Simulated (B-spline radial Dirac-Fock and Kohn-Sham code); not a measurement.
## Binding energies of Hs²⁺

System: Hs²⁺, [Rn] 5f14 6d5 7s1 (predicted ground configuration); nuclear rms radius 5.9666 fm (A = 269).

These are calculated numbers from a radial finite-basis atomic code; the model is ΔSCF Dirac-Fock with Breit, self-energy and vacuum polarisation, finite nucleus, configuration average. Correlation and solid-state effects are left out. Energies are counted from the vacuum level. Subshells whose hole state is unreliable or did not converge are left out.

All terms are in eV, carry their sign (relaxation lowers the binding energy) and add up to the binding energy; ⟨r⟩ is the mean radius of the orbital in the initial state.

```
subshell  −ε (Koopmans)  relaxation    Gaunt  retardation  self-energy  vacuum polarisation  binding energy  ⟨r⟩ (bohr)
       K       174501.5     -125.44  -949.85        92.08      -684.14               223.42        173057.6       0.011
      L1        35069.4      -75.04  -128.01        10.78      -126.99                41.47         34791.6       0.043
      L2        34027.1      -82.58  -211.75        16.30       -24.20                 8.98         33733.9       0.034
      L3        25188.7      -71.87  -119.23        31.37       -11.53                -1.10         25016.4       0.047
      M1         9411.4      -44.22   -27.52         2.55       -29.55                 9.97          9322.7       0.114
      M2         8923.2      -46.41   -44.24         2.61        -6.46                 2.42          8831.2       0.106
      M3         6788.4      -40.54   -24.26         6.73        -3.34                -0.36          6726.7       0.128
      M4         6041.5      -45.01   -19.00         2.01         1.53                -0.40          5980.6       0.110
      M5         5662.3      -43.28   -13.50         2.18         0.65                -0.36          5608.0       0.116
      N1         2694.4      -22.94    -7.01         0.66        -8.33                 2.84          2659.6       0.245
      N2         2460.2      -23.36   -11.30         0.61        -1.68                 0.68          2425.2       0.241
      N3         1855.3      -20.24    -5.51         1.74        -0.84                -0.13          1830.3       0.281
      N4         1492.1      -20.91    -3.55         0.31         0.48                -0.13          1468.3       0.273
      N5         1390.1      -20.09    -2.16         0.37         0.25                -0.12          1368.4       0.285
      N6          913.0      -21.63    -0.40        -0.13         0.49                -0.10           891.2       0.265
      N7          883.8      -21.19     0.25        -0.11         0.38                -0.10           863.1       0.270
      O1          703.2      -10.76    -1.76         0.15        -2.34                 0.80           689.3       0.491
      O2          599.8      -10.46    -2.80         0.12        -0.42                 0.18           586.4       0.502
      O3          433.8       -8.59    -1.18         0.43        -0.18                -0.05           424.3       0.583
      O4          281.4       -7.92    -0.54         0.04         0.15                -0.04           273.1       0.625
      O5          256.8       -7.43    -0.22         0.06         0.09                -0.04           249.2       0.651
      O6          77.53       -5.81     0.19        -0.05         0.11                -0.02           71.94       0.789
      O7          72.81       -5.57     0.29        -0.05         0.09                -0.02           67.54       0.808
      P2          103.1       -2.86    -0.50         0.01        -0.07                 0.03           99.68       1.119
      P3          69.84       -1.85    -0.15         0.07        -0.01                -0.01           67.88       1.357
    P4,5          27.82       -0.88     0.01         0.00         0.02                -0.01           26.97       1.923
      Q1          26.69       -0.31    -0.04         0.00        -0.08                 0.03           26.29       2.556
```

For the deepest level, K (1s), the Breit terms make up -0.496 % of the binding energy, QED -0.266 % and orbital relaxation -0.072 %.

Spin-orbit splittings: 2p 8717.5 eV, 3p 2104.5 eV, 3d 372.6 eV, 4p 594.9 eV, 4d 99.90 eV, 4f 28.17 eV, 5p 162.1 eV, 5d 23.83 eV.

Going to the tabulated ground configuration of the next ion removes an electron from P4,5 (6d), computed at 26.97 eV. NIST lists 29.3 ± 0.5 eV as the ionisation energy of this species (semi-empirical), +2.33 eV from the computed value. Where a p, d or f shell is open in either ion the computed value averages over both j values and all terms, while the table refers to the lowest levels; that difference holds spin-orbit splitting (largest in heavy or highly charged ions), term energies where several electrons share open shells, and correlation, and it can reach 10 % or more.
